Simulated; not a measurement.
All-electron atom: Fr21+ in [Kr] 4d10 4f14 5s2 5p4. Calculated with a radial shooting solver on a logarithmic mesh with Libxc functionals: scalar-relativistic Kohn-Sham, exchange-only LDA, spin-polarised, spherical densities, point nucleus; open shells are filled with parallel spins first (spin-orbit coupling, left out, can overturn this in heavy ions).

Normalised radial functions P(r) = r R(r), r in bohr:

r,4d down,5s up
0.0007532,0.0000,0.1076
0.0009808,0.0000,0.1288
0.001277,0.0001,0.1529
0.001663,0.0002,0.1797
0.002165,0.0003,0.2083
0.00282,0.0007,0.2370
0.003672,0.0014,0.2627
0.004781,0.0028,0.2806
0.006225,0.0055,0.2838
0.008106,0.0110,0.2630
0.01056,0.0217,0.2081
0.01374,0.0420,0.1101
0.0179,0.0794,-0.0320
0.0233,0.1456,-0.2027
0.03035,0.2557,-0.3602
0.03951,0.4241,-0.4328
0.05145,0.6517,-0.3394
0.067,0.9016,-0.0453
0.08724,1.0730,0.3559
0.1136,1.0015,0.6084
0.1479,0.5342,0.4244
0.1926,-0.3150,-0.2066
0.2508,-1.2430,-0.8044
0.3266,-1.7783,-0.7083
0.4252,-1.6605,0.1899
0.5537,-1.0823,1.1821
0.721,-0.4813,1.4537
0.9388,-0.1357,0.9650
1.222,-0.0215,0.3596
1.592,-0.0016,0.0689
2.073,0.0000,0.0058

4d down: eigenvalue -1023.0 eV, 1 radial node at r = 0.176 bohr, <r> = 0.387 bohr, 90 % of the charge inside 0.573 bohr. 5s up: eigenvalue -659.30 eV, 4 radial nodes at r = 0.0170, 0.0691, 0.179, 0.406 bohr, <r> = 0.704 bohr, 90 % of the charge inside 0.984 bohr.

Time and hardware: the calculation behind this took 0.29 s (wall time) on one thread (processor not recorded).
